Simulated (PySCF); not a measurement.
**Ag3N, singlet: computed properties**

Computed with PBE0/[N def2-SVP, Ag def2-SVP with ECP28], scalar-relativistic core potentials, density fitting, no spin–orbit coupling, PySCF.

The structure is a minimum.

```json
{"Point group": "C3v", "Bond lengths": "Ag–Ag 2.999 Å (×3), N–Ag 2.056 Å (×3)", "Bond angles": "Ag–Ag–Ag 60.0° (×3), Ag–Ag–N 43.2° (×6), Ag–N–Ag 93.7° (×3)", "Atomisation energy without zero-point energy": "404 kJ/mol", "Dipole moment": "3.08 D", "Enthalpy at 298.15 K above 0 K": "18.10 kJ/mol", "Rotational constants": "0.03391, 0.03391, 0.01754 cm⁻¹", "Rotational symmetry number": "3", "Heat capacity Cp at 298.15 K": "74.9 J/(mol K)", "Lowest empty level": "-2.35 eV", "Principal polarisabilities": "80.7, 140.4, 140.4 bohr³", "Highest occupied level": "-5.73 eV", "Principal quadrupole moments (Buckingham, traceless) about the centre of mass": "-12.47, 6.24, 6.24 D Å", "Entropy at 298.15 K and 1 bar": "360.7 J/(mol K)", "Zero-point energy": "9.5 kJ/mol"}
```

Harmonic modes (masses in u: N 14.003, Ag 106.905):
```json
{"symmetry": "e", "ω (cm⁻¹)": "67", "IR (km/mol, summed over degenerate members)": "0.4"}
{"symmetry": "a1", "ω (cm⁻¹)": "101", "IR (km/mol, summed over degenerate members)": "3.6"}
{"symmetry": "e", "ω (cm⁻¹)": "451", "IR (km/mol, summed over degenerate members)": "92.7"}
{"symmetry": "a1", "ω (cm⁻¹)": "456", "IR (km/mol, summed over degenerate members)": "26.1"}
```

In C3v the vibrations span 2e + 2a1.

Charges (e):
| atom | Mulliken | Löwdin | polar tensor | Mayer order to N1 |
| --- | --- | --- | --- | --- |
| N1 | -0.57 | -0.09 | -0.75 | – |
| Ag2,3,4 | 0.19 | 0.03 | 0.25 | 1.00 |

Mulliken populations on N1: s 3.91, p 3.65, d 0.01.

Outer orbital energies (eV). occupied: -9.01, -8.98, -8.95, -8.95, -8.74, -5.89, -5.73, -5.73; empty: -2.35, -1.71, -1.71, 0.04.

Only a few start shapes were tried, so a lower isomer may exist.

The final relaxation and frequency run took about 2.2 core-minutes on a shared host.
